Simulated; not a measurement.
No II, 101 electrons, occupied as [Rn] 5f14 7s1. All-electron calculation, scalar-relativistic Kohn-Sham, LDA (Slater exchange, VWN5 correlation), spin-polarised, spherical densities, finite nucleus; open shells are filled with parallel spins first (spin-orbit coupling, left out, can overturn this in heavy ions); Fermi nuclear charge, rms radius 5.9 fm (estimated from 0.836 A^(1/3) + 0.57 fm). Program: a radial shooting solver on a logarithmic mesh with Libxc functionals.

Unscreened Slater integrals over Kohn-Sham orbitals (cm^-1). They are taken over the spin-up orbitals.

\begin{tabular}{lr}
integral & value \\ \hline
F0(7s,7s) & 58896 \\
F0(7s,5f) & 74679 \\
G3(7s,5f) & 3917.8 \\
F0(7s,6p) & 72122 \\
G1(7s,6p) & 8074.7 \\
F0(7s,6s) & 73966 \\
G0(7s,6s) & 2677.4 \\
F0(5f,5f) & 190840 \\
F2(5f,5f) & 93171 \\
F4(5f,5f) & 60519 \\
F6(5f,5f) & 44352 \\
F0(5f,6p) & 145060 \\
F2(5f,6p) & 61203 \\
G2(5f,6p) & 38841 \\
G4(5f,6p) & 28528 \\
F0(5f,6s) & 173090 \\
G3(5f,6s) & 52199 \\
F0(6p,6p) & 126530 \\
F2(6p,6p) & 68634 \\
F0(6p,6s) & 140790 \\
G1(6p,6s) & 83712 \\
F0(6s,6s) & 163650 \\
\end{tabular}

Timing: the calculation behind this needed 0.35 s on one thread (processor not recorded).
